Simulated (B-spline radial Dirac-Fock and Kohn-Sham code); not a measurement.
## Form factor and incoherent scattering function of Rf²⁷⁺

System: rutherfordium as Rf²⁷⁺ in the configuration [Xe] 4f14 5d9 (predicted ground configuration).

Input file task.json (cfg lists n, l and occupation; rrms is the nuclear radius in fm):

```json
{"items": [{
  "Z": 104,
  "q": 27,
  "cfg": [[1, 0, 2], [2, 0, 2], [2, 1, 6], [3, 0, 2], [3, 1, 6], [3, 2, 10], [4, 0, 2], [4, 1, 6], [4, 2, 10], [4, 3, 14], [5, 0, 2], [5, 1, 6], [5, 2, 9]],
  "A": 267,
  "rrms": 5.9532,
  "do": ["scatter"],
  "s": [0.0, 0.05, 0.1, 0.15, 0.2, 0.25, 0.3, 0.35, 0.4, 0.45, 0.5, 0.6, 0.7, 0.8, 0.9, 1.0, 1.1, 1.2, 1.4, 1.6, 1.8, 2.0, 2.5, 3.0, 3.5, 4.0, 5.0, 6.0],
  "pz": [0, 0.1, 0.14, 0.2, 0.29, 0.41, 0.59, 0.85, 1.2, 1.7, 2.5, 3.5, 5.0, 7.1, 10.0, 15.0, 21.0, 30.0, 42.0, 60.0, 86.0],
  "hv_scatter": [1000, 2000, 5000, 10000, 17479.3, 20000, 100000, 200000]
}]}
```

Run with: `python xray_run.py task.json out`

The computed values come from an atomic code on a B-spline grid: configuration-average Dirac-Fock orbitals. f₀ is the Fourier transform of the spherical electron density, S the Waller-Hartree incoherent function, and s = sin θ/λ.

```
s (Å⁻¹)      f₀       S
      0  77.000   0.000
   0.05  76.817   0.149
    0.1  76.271   0.588
   0.15  75.379   1.293
    0.2  74.163   2.228
   0.25  72.656   3.351
    0.3  70.895   4.614
   0.35  68.923   5.972
    0.4  66.784   7.386
   0.45  64.525   8.824
    0.5  62.188  10.263
    0.6  57.447  13.092
    0.7  52.838  15.828
    0.8  48.556  18.476
    0.9  44.701  21.042
      1  41.300  23.515
    1.1  38.326  25.871
    1.2  35.718  28.084
    1.4  31.327  32.025
    1.6  27.672  35.363
    1.8  24.512  38.250
      2  21.784  40.838
    2.5  16.851  46.536
      3  14.099  51.421
    3.5  12.383  55.471
      4  10.928  58.652
      5   8.254  63.068
      6   6.357  66.047
```

f₀ starts at the number of electrons, 77, and has fallen to half at s ≈ 1.09 Å⁻¹. The sum of ⟨r²⟩ over the electrons is 9.979 bohr².
